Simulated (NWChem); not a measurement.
# AlPH6O; SMILES of its parts P.[OH][AlH2]

```xyz
9

Al    -0.6208     0.9535    -0.0973
H     -1.3192     0.9132     1.3436
H     -1.4750     0.8449    -1.4400
O      0.9138     1.7269    -0.2657
H      1.3871     2.1050     0.4767
P      0.0555    -1.5617    -0.1722
H      0.8748    -2.1652     0.8174
H      0.7532    -2.0192    -1.3190
H     -0.9941    -2.5160    -0.1760
```
Atoms are numbered in this order, from 1.

Structure relaxed at the PBE0/def2-SVP level. B3LYP is NWChem's, with the RPA form of VWN correlation.

Q: Give the principal values of the shielding tensors (ppm) of Al1, O4, P6 from B3LYP/6-311G** (spherical d), GIAO (NWChem), with their diamagnetic and paramagnetic parts as GIAO splits them.

A: 
```json
[
 {"atom": "Al1", "σ11": "387.4", "σ22": "460.3", "σ33": "480.4", "isotropic": "442.7", "diamagnetic": "794.8", "paramagnetic": "-352.1"},
 {"atom": "O4", "σ11": "307.0", "σ22": "320.0", "σ33": "328.9", "isotropic": "318.7", "diamagnetic": "386.7", "paramagnetic": "-68.0"},
 {"atom": "P6", "σ11": "501.1", "σ22": "513.9", "σ33": "519.7", "isotropic": "511.6", "diamagnetic": "967.8", "paramagnetic": "-456.2"}
]
```
